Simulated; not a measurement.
Species: Md. Configuration: [Rn] 5f13 7s2. Calculated with a radial shooting solver on a logarithmic mesh with Libxc functionals: scalar-relativistic Kohn-Sham, r2SCAN, spin-polarised, spherical densities, finite nucleus; open shells are filled with parallel spins first (spin-orbit coupling, left out, can overturn this in heavy ions); meta-GGA in the generalised Kohn-Sham scheme; Fermi nuclear charge, rms radius 5.89 fm (estimated from 0.836 A^(1/3) + 0.57 fm).

Normalised radial functions P(r) = r R(r), r in bohr:

r	6s down	6p up
0.001349	0.1080	0.0050
0.001888	0.1257	0.0085
0.002621	0.1409	0.0140
0.003668	0.1500	0.0231
0.005132	0.1460	0.0376
0.007124	0.1209	0.0590
0.00997	0.0649	0.0897
0.01395	-0.0246	0.1277
0.01952	-0.1327	0.1636
0.0271	-0.2115	0.1746
0.03792	-0.1908	0.1264
0.05307	-0.0153	-0.0060
0.07367	0.2277	-0.1738
0.1031	0.2869	-0.2330
0.1442	-0.0418	-0.0287
0.2002	-0.4083	0.2803
0.2802	-0.1698	0.2445
0.3921	0.4916	-0.2439
0.5443	0.4458	-0.4776
0.7617	-0.4736	0.0409
1.066	-1.0787	0.7496
1.48	-0.8513	0.9224
2.07	-0.3514	0.6099
2.897	-0.0750	0.2429
4.022	-0.0083	0.0614
5.628	-0.0004	0.0084
7.876	0.0000	0.0005
10.93	0.0000	0.0000
15.3	0.0000	0.0000

6s down: eigenvalue -62.849 eV, 5 radial nodes at r = 0.0128, 0.0542, 0.140, 0.305, 0.651 bohr, <r> = 1.24 bohr, 90 % of the charge inside 1.76 bohr. 6p up: eigenvalue -26.415 eV, 4 radial nodes at r = 0.0524, 0.149, 0.337, 0.748 bohr, <r> = 1.58 bohr, 90 % of the charge inside 2.30 bohr.

Run time: the run behind this took 0.4 s of wall time on one thread (processor not recorded).
